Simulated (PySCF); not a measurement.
Compound: [WMe(CO)5]-, C6H3O5W (charge -1 and singlet state).
Cartesian coordinates in Å at the PBE0-D3(BJ)/def2-SVP level; atoms count from 1:
```
atom  x, y, z in Å
W1     0.0076   -0.0102   -0.4612
C2    -0.0269    0.0079    1.8941
H3     0.9618    0.2470    2.3218
H4    -0.3335   -0.9676    2.3088
H5    -0.7362    0.7602    2.2805
C6     0.0179   -0.0083   -2.4677
O7     0.0223   -0.0056   -3.6323
C8     2.0505   -0.0061   -0.3232
O9     3.1988   -0.0034   -0.2004
C10   -2.0367   -0.0215   -0.3339
O11   -3.1858   -0.0280   -0.2203
C12    0.0020    2.0344   -0.3289
O13   -0.0010    3.1835   -0.2158
C14    0.0140   -2.0542   -0.3427
O15    0.0124   -3.2041   -0.2348
```

Computed, not measured: PBE0-D3(BJ)/def2-SVP geometry optimisation, gas phase, def2 core potentials past Kr (PySCF).

(1) Which atoms are bound to W1, and at what distances?

(2) List the angles at W1.

(3) What is the shape at W1?

(4) What are the other bond lengths?

(5) Give some angles away from the centre.

Results:

(1) 6 atoms: C6 2.007 Å, C14 2.047 Å, C8 2.048 Å, C10 2.048 Å, C12 2.049 Å, C2 2.356 Å. The nearest atom not counted as bound is H5, at 2.94 Å (others tie with it).

(2) 
```json
{"angle": "C2–W1–C6", "degrees": "179.3", "distance of the outer atoms (Å)": "4.36"}
{"angle": "C12–W1–C14", "degrees": "173.0", "distance of the outer atoms (Å)": "4.09"}
{"angle": "C8–W1–C10", "degrees": "172.6", "distance of the outer atoms (Å)": "4.09"}
{"angle": "C6–W1–C10", "degrees": "93.9", "distance of the outer atoms (Å)": "2.96"}
{"angle": "C6–W1–C12", "degrees": "93.6", "distance of the outer atoms (Å)": "2.96"}
{"angle": "C6–W1–C8", "degrees": "93.6", "distance of the outer atoms (Å)": "2.95"}
{"angle": "C6–W1–C14", "degrees": "93.4", "distance of the outer atoms (Å)": "2.95"}
{"angle": "C10–W1–C12", "degrees": "89.9", "distance of the outer atoms (Å)": "2.90"}
{"angle": "C8–W1–C12", "degrees": "89.8", "distance of the outer atoms (Å)": "2.89"}
{"angle": "C8–W1–C14", "degrees": "89.7", "distance of the outer atoms (Å)": "2.89"}
{"angle": "C10–W1–C14", "degrees": "89.7", "distance of the outer atoms (Å)": "2.89"}
{"angle": "C2–W1–C14", "degrees": "87.1", "distance of the outer atoms (Å)": "3.04"}
{"angle": "C2–W1–C8", "degrees": "87.0", "distance of the outer atoms (Å)": "3.04"}
{"angle": "C2–W1–C12", "degrees": "85.9", "distance of the outer atoms (Å)": "3.01"}
{"angle": "C2–W1–C10", "degrees": "85.6", "distance of the outer atoms (Å)": "3.00"}
```

(3) Octahedral: the three widest angles are 179.3°, 173.0° and 172.6°, the others run from 85.6° to 93.9°. The W–C distances aren't all alike: 2.007 to 2.356 Å.

(4) C6–O7 1.165 Å; C8–O9 and 3 like bonds 1.155 Å. (A selection.)

(5) W1–C6–O7 179.9°, W1–C8–O9 177.8°.

Charge -1, singlet. The geometry's basis has no diffuse functions, a weakness for an anion. PBE0-D3(BJ)/def2-SVP frequencies: not computed here.

On one thread of an Intel Xeon 6975P-C, on a shared host, this took 4.2 min and 0.97 GiB of memory at its peak. That covers the optimisation of the geometry.
